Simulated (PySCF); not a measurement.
**Finite-field polarisability of Se⁺ (selenium, charge +1)**

[Ar] 3d10 4s2 4p3, high-spin 4S determinant. Computed with PySCF 2.14 in aug-cc-pwCVDZ-PP with ECP10MDF (6s5p4d1f, 48 functions), with scalar relativity through the core potential. Frozen: 3s2 3p6 3d10. Energy changes in a uniform field (μhartree):

```tsv
axis	F (au)	HF	MP2	CCSD	CCSD(T)
x	0.0037	-97.556	-94.851	-94.407	-94.545
x	0.0074	-390.284	-379.469	-377.701	-378.253
```

(1) Derive α along x at CCSD(T) from the two fields.

(2) And the mean polarisability at each level?

A double-zeta set is small for polarisabilities.

Results:

(1) With ΔE = −αF²/2 − γF⁴/24, α = −(16 ΔE(F) − ΔE(2F))/(6F²) = 13.81 bohr³.

(2) HF 14.25, MP2 13.86, CCSD 13.79, CCSD(T) 13.81 bohr³.
